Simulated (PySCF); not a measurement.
## TeAt: energy against distance

Set-up: basis Te def2-SVP with ECP28, At def2-SVP with ECP60; scalar-relativistic core potentials; PySCF 2.14. Energies in eV from Te + At in their ground configurations at the same level. State: ²Π (doublet), unpaired electrons π ↑.

```csv
R (Å),UHF-CCSD(T),UHF-CCSD,r²SCAN,MN15
2.386,,,-0.659,-0.464
2.498,-0.731,-0.641,-1.407,-1.195
2.608,-1.194,-1.100,-1.804,-1.580
2.692,-1.374,-1.277,-1.941,-1.711
2.775,-1.452,-1.353,-1.980,-1.747
2.858,-1.456,-1.354,-1.948,-1.715
2.969,-1.381,-1.274,-1.830,-1.599
3.108,-1.204,-1.089,-1.609,-1.384
3.275,-0.937,-0.818,-1.295,-1.086
3.497,,,-0.881,-0.741
```

Q: Put a parabola through the three lowest points of the UHF-CCSD(T) curve and estimate Re, k and ωe (reduced mass 80.26 u; 1 eV/Å² = 0.16022 mdyn/Å; ωe = 1302.8·√(k/μ) cm⁻¹).

A: Through R = 2.775, 2.858, 2.969 Å the second-order coefficient is 3.73 eV/Å², so Re ≈ 2.823 Å, k ≈ 1.20 mdyn/Å and ωe ≈ 159 cm⁻¹. A polynomial fit of higher order to the unrounded UHF-CCSD(T) energies gives Re = 2.821 Å, k = 1.43 mdyn/Å, ωe = 174 cm⁻¹; anharmonicity and rounding make the difference.

The higher-order fit for each curve: UHF-CCSD(T): Re = 2.821 Å, ωe = 174 cm⁻¹, De = 1.46 eV; UHF-CCSD: Re = 2.817 Å, ωe = 176 cm⁻¹, De = 1.36 eV; r²SCAN: Re = 2.775 Å, ωe = 185 cm⁻¹, De = 1.98 eV; MN15: Re = 2.773 Å, ωe = 184 cm⁻¹, De = 1.75 eV.

Correlated steps freeze 8 core orbitals. Correlated levels converge slowly with the basis: in double zeta they bind strong bonds too weakly, by up to about 1 eV, and carry superposition errors of some tenths. ⟨S²⟩ of the unrestricted solution departs from its pure value on part of the curve, where spin states mix. These are scalar-relativistic numbers at best; spin–orbit coupling would shift them, the dissociation energy most. The state was picked by a PBE0 search and need not be the measured ground state.
